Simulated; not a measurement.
Neutral rutherfordium, 104 electrons, occupied as [Rn] 5f14 6d2 7s2 (the NIST ground configuration).

Calculated with a radial shooting solver on a logarithmic mesh with Libxc functionals: scalar-relativistic Kohn-Sham, LDA (Slater exchange, Perdew-Wang correlation), spin-polarised, spherical densities, finite nucleus; open shells are filled with parallel spins first (spin-orbit coupling, left out, can overturn this in heavy ions); Fermi nuclear charge, rms radius 5.95 fm (estimated from 0.836 A^(1/3) + 0.57 fm).

Energy parts (eV):
total: -1046078.74
kinetic: 1307787.45
electron-nucleus: -2720055.35
Hartree: 381825.29
exchange-correlation: -15636.13

Orbitals (lengths in bohr, moments of r in powers of bohr; <r^-3> diverges for s and p1/2):
orbital	occ.	eigenvalue (eV)	<r^4>	<r^-3>	<1/r>	<r>
1s down	1	-157532.4	9.885e-08	-	156.1	0.01125
1s up	1	-157532.4	9.885e-08	-	156.1	0.01125
2s up	1	-30957.74	0.00001265	-	36.89	0.04715
2s down	1	-30957.71	0.00001265	-	36.89	0.04715
2p up	3	-24407.04	0.00001338	81600	28.35	0.04577
2p down	3	-24407.02	0.00001338	81600	28.35	0.04577
3s up	1	-8112.098	0.0004458	-	13.39	0.1222
3s down	1	-8112.092	0.0004457	-	13.39	0.1222
3p up	3	-6341.937	0.0005954	20790	11.04	0.1295
3p down	3	-6341.931	0.0005954	20790	11.04	0.1295
3d up	5	-5089.418	0.0004699	2028	10.07	0.1187
3d down	5	-5089.404	0.0004699	2028	10.07	0.1187
4s up	1	-2209.564	0.008508	-	5.873	0.2617
4s down	1	-2209.547	0.008508	-	5.873	0.2617
4p up	3	-1634.493	0.01278	5826	4.961	0.2878
4p down	3	-1634.476	0.01278	5826	4.961	0.2878
4d up	5	-1157.451	0.01559	529.6	4.465	0.2971
4d down	5	-1157.431	0.01559	529.6	4.465	0.2971
4f up	7	-687.3056	0.01513	123.3	4.123	0.2851
4f down	7	-687.2879	0.01513	123.3	4.123	0.2851
5s up	1	-523.7108	0.1322	-	2.749	0.5249
5s down	1	-523.6746	0.1322	-	2.749	0.5249
5p up	3	-336.2023	0.2309	1567	2.306	0.5995
5p down	3	-336.1706	0.2309	1566	2.306	0.5995
5d up	5	-169.2755	0.4320	121.0	1.945	0.6881
5d down	5	-169.2381	0.4314	121.0	1.945	0.6879
6s up	1	-77.4084	3.059	-	1.171	1.142
6s down	1	-77.1243	3.027	-	1.174	1.140
6p up	3	-33.7849	8.920	239.2	0.8859	1.464
6p down	3	-33.2107	8.742	242.5	0.8906	1.457
5f up	7	-17.5269	2.401	16.33	1.404	0.9450
5f down	7	-17.3589	2.320	16.43	1.409	0.9404
7s up	1	-6.3204	221.7	-	0.3876	3.233
7s down	1	-5.5158	253.0	-	0.3786	3.315
6d up	2	-2.6473	189.3	5.848	0.4746	2.768
6d down	0	-1.8228	261.2	5.632	0.4624	2.897
7p up	0	-1.3950	1690	13.05	0.2399	5.188
7p down	0	-1.0246	2426	10.37	0.2227	5.592

The highest occupied level is 6d up at -2.647 eV. The electron density at the nucleus is 1.941e+07 e/bohr^3 (large components only). The spin density at the nucleus is 1.10 e/bohr^3 (1s -0.08, 2s -0.99, 3s 0.39, 4s 0.29, 5s 0.43, 6s -29.10, 7s 30.17).

Time and hardware: the run behind this took 0.43 s on one thread (processor not recorded).
